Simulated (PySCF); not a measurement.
## `C(=O)(O)C1=CC=CO1`, C5H4O3

Molfile (atoms numbered from 1):
```
C5H4O3
     RDKit          3D

 12 12  0  0  0  0  0  0  0  0999 V2000
    2.2681    1.1545   -0.7007 O   0  0  0  0  0  0  0  0  0  0  0  0
    1.7143    0.1310   -0.3845 C   0  0  0  0  0  0  0  0  0  0  0  0
    2.3385   -1.0470   -0.2811 O   0  0  0  0  0  0  0  0  0  0  0  0
    0.2858    0.0528   -0.0739 C   0  0  0  0  0  0  0  0  0  0  0  0
   -0.6628    1.0416   -0.0737 C   0  0  0  0  0  0  0  0  0  0  0  0
   -1.8811    0.4140    0.3040 C   0  0  0  0  0  0  0  0  0  0  0  0
   -1.5723   -0.9043    0.5025 C   0  0  0  0  0  0  0  0  0  0  0  0
   -0.2714   -1.1284    0.2772 O   0  0  0  0  0  0  0  0  0  0  0  0
    3.2658   -0.8775   -0.5058 H   0  0  0  0  0  0  0  0  0  0  0  0
   -0.4834    2.0856   -0.3188 H   0  0  0  0  0  0  0  0  0  0  0  0
   -2.8601    0.8742    0.4157 H   0  0  0  0  0  0  0  0  0  0  0  0
   -2.1642   -1.7676    0.7968 H   0  0  0  0  0  0  0  0  0  0  0  0
  1  2  2  0
  2  3  1  0
  2  4  1  0
  4  5  2  0
  5  6  1  0
  6  7  2  0
  7  8  1  0
  8  4  1  0
  3  9  1  0
  5 10  1  0
  6 11  1  0
  7 12  1  0
M  END
```

Method: PySCF, quadratic response CAM-B3LYP/aug-cc-pVDZ first hyperpolarisability, Taylor convention, gas phase. Geometry: PBE0-D3(BJ)/def2-SVP.

Question: Give the tensor of the second harmonic β(−2ω;ω,ω) at 1064 nm in the axes of these coordinates.

Answer: In au, Taylor convention; rows are the first index (the induced dipole):
```tsv
	xx	yy	zz	xy	xz	yz
x	-463.7	+88.8	+39.9	-29.2	+129.9	+1.5
y	-32.0	-0.1	-3.3	+80.7	+2.9	-18.2
z	+129.6	-19.9	-33.2	+2.3	+35.6	-3.1
```
Norm of βᵢ = ⅓ Σⱼ (βᵢⱼⱼ + βⱼᵢⱼ + βⱼⱼᵢ): 353.6 au, hyper-Rayleigh value 193.6 au.

Time and hardware: the PySCF run behind this (12 atoms in its input) took 25 s on one thread of Intel Xeon 6975P-C, with a peak memory of 0.85 GiB. The host was shared with other jobs.
